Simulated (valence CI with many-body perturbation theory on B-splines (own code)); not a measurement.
# E1 transitions of Es68+

Level of theory: configuration interaction combined with many-body perturbation theory (CI+MBPT): three valence electrons over a frozen Dirac-Fock core [Ar] 3d10, a basis of 11 s, 11 p, 10 d, 8 f, 5 g, 2 h functions for each j, with the one-electron correlation potential Σ1 (screened to all orders), the two-electron term Σ2, the three-electron term Σ3, Breit, model QED; selected single and double excitations, second order for the rest, scaled by the run's own slope (own B-spline code, finite nucleus).

The last digits are not significant, and no measured levels were compared; by estimate large intervals hold to a few tenths of a per cent, small ones and those within an open d or f shell to about a per cent.

Lines 151 to 200 of 576 in falling wavelength, among levels below 16890 × 10³ cm⁻¹, chosen from the strongest by gf and those to the six lowest levels. Wavelengths and rates use the calculated energies. Electric multipoles are in the length gauge, E1 and E2 with the static RPA response of the core. Weak lines are less certain than strong ones. Lines between different terms over intervals too small for the method are left out, as are lines whose strength nearly cancels. The highest levels of a list are the least certain.

Levels are named by their leading jj configuration (3d3/2^4 stands for four electrons in 3d with j = 3/2), which in mixed levels can hold well under half, so a name can repeat and another be missing. Letters in brackets count levels of one name in rising energy.

| λ vac (nm) | Upper | Lower | A (s⁻¹) | S (a.u.) |
| --- | --- | --- | --- | --- |
| 3.703 | (4s 4d5/2 4f7/2) J=7/2 [b] | (4s 4p3/2 4f7/2) J=7/2 [b] | 3.52e+11 | 7.06e-02 |
| 3.702 | (4p1/2 4p3/2 4d5/2) J=5/2 [a] | (4p1/2 4p3/2^2) J=5/2 | 5.41e+11 | 8.13e-02 |
| 3.699 | (4s 4p1/2 4d5/2) J=5/2 [a] | (4s 4p1/2 4p3/2) J=5/2 | 3.70e+10 | 5.54e-03 |
| 3.696 | (4p1/2 4d5/2^2) J=5/2 | (4p1/2 4p3/2 4d5/2) J=7/2 [b] | 2.52e+11 | 3.77e-02 |
| 3.691 | (4s 4d3/2 4d5/2) J=5/2 [b] | (4s 4p3/2 4d3/2) J=3/2 [b] | 2.28e+11 | 3.39e-02 |
| 3.690 | (4s 4d5/2 4f7/2) J=9/2 | (4s 4p3/2 4f7/2) J=9/2 [a] | 4.74e+11 | 1.18e-01 |
| 3.686 | (4s 4d3/2 4d5/2) J=1/2 | (4s 4p3/2 4d3/2) J=1/2 [b] | 8.83e+11 | 4.37e-02 |
| 3.686 | (4p1/2 4d3/2 4d5/2) J=5/2 [a] | (4p1/2 4p3/2 4d3/2) J=3/2 [a] | 2.60e+11 | 3.85e-02 |
| 3.680 | (4s 4p1/2 4d5/2) J=3/2 | (4s 4p1/2 4p3/2) J=1/2 | 8.58e+11 | 8.44e-02 |
| 3.679 | (4s 4d5/2 4f5/2) J=5/2 [b] | (4s 4p3/2 4f5/2) J=5/2 [b] | 3.16e+11 | 4.66e-02 |
| 3.678 | (4p1/2 4d3/2 4d5/2) J=7/2 [a] | (4p1/2 4p3/2 4d3/2) J=5/2 [a] | 3.25e+11 | 6.38e-02 |
| 3.676 | (4s 4p1/2 4d5/2) J=5/2 [b] | (4s 4p1/2 4p3/2) J=3/2 [b] | 8.23e+11 | 1.21e-01 |
| 3.676 | (4s 4d5/2 4f7/2) J=13/2 | (4s 4p3/2 4f7/2) J=11/2 | 1.07e+12 | 3.68e-01 |
| 3.671 | (4s 4d3/2 4d5/2) J=7/2 [a] | (4s 4p3/2 4d3/2) J=5/2 [a] | 1.25e+11 | 2.44e-02 |
| 3.671 | (4s 4d5/2 4f5/2) J=9/2 [b] | (4s 4p3/2 4f7/2) J=7/2 [a] | 4.12e+11 | 1.01e-01 |
| 3.670 | (4s 4d5/2 4f5/2) J=7/2 [a] | (4s 4d3/2 4d5/2) J=5/2 [b] | 1.24e+11 | 2.42e-02 |
| 3.665 | (4s 4d5/2 4f5/2) J=11/2 | (4s 4p3/2 4f5/2) J=9/2 | 1.56e+12 | 4.56e-01 |
| 3.663 | (4s 4d5/2 4f5/2) J=1/2 [b] | (4s 4p3/2 4f5/2) J=3/2 [b] | 1.25e+12 | 6.05e-02 |
| 3.653 | (4s 4d5/2 4f7/2) J=7/2 [a] | (4s 4p3/2 4f7/2) J=5/2 [a] | 4.97e+11 | 9.56e-02 |
| 3.652 | (4s 4d5/2^2) J=3/2 | (4s 4p3/2 4d5/2) J=1/2 | 7.64e+11 | 7.34e-02 |
| 3.652 | (4s 4d5/2 4f5/2) J=3/2 [b] | (4s 4p3/2 4f5/2) J=5/2 [b] | 4.16e+11 | 4.00e-02 |
| 3.652 | (4s 4d5/2 4f7/2) J=9/2 | (4s 4p3/2 4f7/2) J=7/2 [a] | 2.04e+11 | 4.91e-02 |
| 3.651 | (4s 4p1/2 4d5/2) J=3/2 | (4s 4p1/2 4p3/2) J=3/2 [b] | 2.56e+11 | 2.46e-02 |
| 3.647 | (4p1/2 4d3/2 4d5/2) J=5/2 [a] | (4p1/2 4p3/2 4d3/2) J=5/2 [a] | 4.78e+11 | 6.86e-02 |
| 3.646 | (4s 4d5/2^2) J=1/2 | (4s 4p3/2 4d5/2) J=3/2 [b] | 1.38e+12 | 6.62e-02 |
| 3.645 | (4s 4d5/2 4f7/2) J=3/2 | (4s 4p3/2 4f7/2) J=3/2 | 9.10e+11 | 8.70e-02 |
| 3.644 | (4p1/2 4d3/2 4d5/2) J=3/2 [a] | (4p1/2 4p3/2 4d3/2) J=1/2 [a] | 2.54e+11 | 2.43e-02 |
| 3.642 | (4p1/2 4d3/2 4d5/2) J=3/2 [b] | (4p1/2 4p3/2 4d3/2) J=1/2 [b] | 2.68e+11 | 2.55e-02 |
| 3.640 | (4s 4d3/2 4d5/2) J=3/2 [b] | (4s 4p3/2 4d3/2) J=3/2 [b] | 6.98e+11 | 6.65e-02 |
| 3.638 | (4s 4d5/2 4f5/2) J=9/2 [a] | (4s 4p3/2 4f5/2) J=7/2 [a] | 1.20e+12 | 2.84e-01 |
| 3.638 | (4p1/2 4d3/2 4d5/2) J=3/2 [a] | (4p1/2 4p3/2 4d3/2) J=3/2 [a] | 6.28e+11 | 5.97e-02 |
| 3.636 | (4s 4d3/2 4d5/2) J=5/2 [a] | (4s 4p3/2 4d3/2) J=5/2 [a] | 3.51e+11 | 4.99e-02 |
| 3.630 | (4s 4d5/2^2) J=9/2 | (4s 4p3/2 4d5/2) J=7/2 [a] | 1.15e+12 | 2.72e-01 |
| 3.629 | (4p1/2^2 4d5/2) J=5/2 | (4p1/2^2 4p3/2) J=3/2 | 9.12e+11 | 1.29e-01 |
| 3.629 | (4p1/2 4d5/2^2) J=1/2 | (4p1/2 4p3/2 4d5/2) J=1/2 | 5.85e+11 | 2.76e-02 |
| 3.626 | (4s 4d3/2 4d5/2) J=5/2 [a] | (4s 4p3/2 4d3/2) J=3/2 [a] | 1.83e+11 | 2.59e-02 |
| 3.626 | (4s 4d5/2^2) J=9/2 | (4p1/2^2 4f7/2) J=7/2 | 1.65e+11 | 3.88e-02 |
| 3.625 | (4p1/2 4d5/2^2) J=1/2 | (4p1/2 4p3/2 4d5/2) J=3/2 [b] | 1.54e+12 | 7.23e-02 |
| 3.624 | (4p1/2 4p3/2 4d5/2) J=3/2 [b] | (4p1/2 4p3/2^2) J=1/2 | 9.53e+11 | 8.95e-02 |
| 3.620 | (4p1/2 4p3/2 4d5/2) J=1/2 | (4p1/2 4p3/2^2) J=1/2 | 1.24e+12 | 5.79e-02 |
| 3.617 | (4s 4d5/2 4f7/2) J=5/2 | (4s 4p3/2 4f7/2) J=5/2 [a] | 4.60e+11 | 6.44e-02 |
| 3.616 | (4s 4p3/2 4d5/2) J=5/2 [a] | (4s 4p3/2^2) J=5/2 | 8.67e+11 | 1.21e-01 |
| 3.616 | (4s 4d5/2 4f5/2) J=7/2 [a] | (4s 4p3/2 4f5/2) J=5/2 [a] | 1.12e+12 | 2.08e-01 |
| 3.615 | (4s 4d3/2 4f5/2) J=5/2 [a] | (4s 4d3/2^2) J=5/2 | 1.81e+11 | 2.54e-02 |
| 3.614 | (4p1/2 4d3/2 4d5/2) J=1/2 | (4p1/2 4p3/2 4d3/2) J=1/2 [a] | 9.43e+11 | 4.39e-02 |
| 3.614 | (4p1/2 4d3/2 4d5/2) J=3/2 [b] | (4p1/2 4p3/2 4d3/2) J=3/2 [b] | 4.17e+11 | 3.89e-02 |
| 3.608 | (4s 4p3/2 4d5/2) J=1/2 | (4s 4p3/2^2) J=1/2 | 1.33e+12 | 6.18e-02 |
| 3.599 | (4s 4d5/2 4f5/2) J=9/2 [a] | (4s 4d3/2 4d5/2) J=7/2 [b] | 2.65e+11 | 6.10e-02 |
| 3.596 | (4s 4p1/2 4f5/2) J=5/2 [b] | (4s 4p1/2 4d3/2) J=3/2 [b] | 5.37e+11 | 7.40e-02 |
| 3.590 | (4s 4d5/2 4f5/2) J=5/2 [a] | (4s 4p3/2 4f5/2) J=3/2 [a] | 6.42e+11 | 8.80e-02 |

Run time: the run behind this took 75 s on one thread of Arm Neoverse V2. The host was shared with other jobs.
